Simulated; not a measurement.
Initial-state core-level shifts of neutral flerovium when its valence configuration changes from [Rn] 5f14 6d10 7s2 7p2. Calculated with a radial shooting solver on a logarithmic mesh with Libxc functionals: scalar-relativistic Kohn-Sham, PBE, spin-polarised, spherical densities, finite nucleus; open shells are filled with parallel spins first (spin-orbit coupling, left out, can overturn this in heavy ions); Fermi nuclear charge, rms radius 6.1 fm (estimated from 0.836 A^(1/3) + 0.57 fm). Shifts are changes of the shell-averaged eigenvalues in eV (positive: less bound); the change of the density at the nucleus, which sets a Mossbauer isomer shift, is in e/bohr^3, on a base of 4.888e+07.

valence                     4s       4p       5d       6s  density at nucleus
5f13 6d10 7s2 7p3      -14.927  -14.789  -12.606   -8.981               +1597
5f14 6d9 7s2 7p3        -4.493   -4.488   -4.430   -4.322                +490
5f13 6d10 7p5          -19.566  -19.427  -17.211  -13.548               -4364
5f14 6d10 7s1.5 7p2.5   -1.068   -1.068   -1.065   -1.063               -1296
5f14 6d10 7s1 7p3       -2.077   -2.077   -2.071   -2.068               -2658
5f14 6d9.5 7s2 7p2.5    -2.254   -2.252   -2.225   -2.175                +245
5f12 6d10 7s2 7p4      -30.458  -30.168  -25.617  -18.247               +3240
5f14 6d10 7p4           -4.595   -4.594   -4.573   -4.552               -5370
5f12 6d9.5 7s2 7p4.5   -32.904  -32.609  -28.001  -20.537               +3499

Cost: 10 timed runs behind this took 0.37 to 0.41 s of wall time each (median 0.4 s), on one thread (processor not recorded).
